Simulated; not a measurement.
All-electron atom: Pu23+ in [Xe] 4f14 5d3. Calculated with a radial shooting solver on a logarithmic mesh with Libxc functionals: Dirac Kohn-Sham, LB94 model potential, spin-unpolarised, spherical densities, finite nucleus; open shells fill j = l - 1/2 first; Fermi nuclear charge, rms radius 5.8948 fm.

Unscreened Slater integrals over Kohn-Sham orbitals (cm^-1). Large and small components are both included. Empty in this configuration: 5d5/2.

\begin{tabular}{lr}
integral & value \\ \hline
F0(5d3/2,5d3/2) & 268510 \\
F2(5d3/2,5d3/2) & 142730 \\
F0(5d3/2,5p3/2) & 275820 \\
F2(5d3/2,5p3/2) & 147010 \\
G1(5d3/2,5p3/2) & 186590 \\
G3(5d3/2,5p3/2) & 119210 \\
F0(5d3/2,5p1/2) & 287060 \\
G1(5d3/2,5p1/2) & 179740 \\
F0(5d3/2,5s1/2) & 289850 \\
G2(5d3/2,5s1/2) & 137300 \\
F0(5d3/2,5d5/2) & 265330 \\
F2(5d3/2,5d5/2) & 141030 \\
G2(5d3/2,5d5/2) & 140520 \\
G4(5d3/2,5d5/2) & 97184 \\
F0(5p3/2,5p3/2) & 284020 \\
F2(5p3/2,5p3/2) & 153170 \\
F0(5p3/2,5p1/2) & 296660 \\
G2(5p3/2,5p1/2) & 150240 \\
F0(5p3/2,5s1/2) & 299820 \\
G1(5p3/2,5s1/2) & 192300 \\
F0(5p3/2,5d5/2) & 272290 \\
F2(5p3/2,5d5/2) & 144660 \\
G1(5p3/2,5d5/2) & 182830 \\
G3(5p3/2,5d5/2) & 116650 \\
F0(5p1/2,5p1/2) & 312330 \\
F0(5p1/2,5s1/2) & 316200 \\
G1(5p1/2,5s1/2) & 218330 \\
F0(5p1/2,5d5/2) & 282860 \\
G3(5p1/2,5d5/2) & 108700 \\
F0(5s1/2,5s1/2) & 320290 \\
F0(5s1/2,5d5/2) & 285490 \\
G2(5s1/2,5d5/2) & 129650 \\
F0(5d5/2,5d5/2) & 262310 \\
F2(5d5/2,5d5/2) & 139660 \\
F4(5d5/2,5d5/2) & 96585 \\
\end{tabular}

The calculation behind this took 0.16 s (wall time) on one thread (processor not recorded).
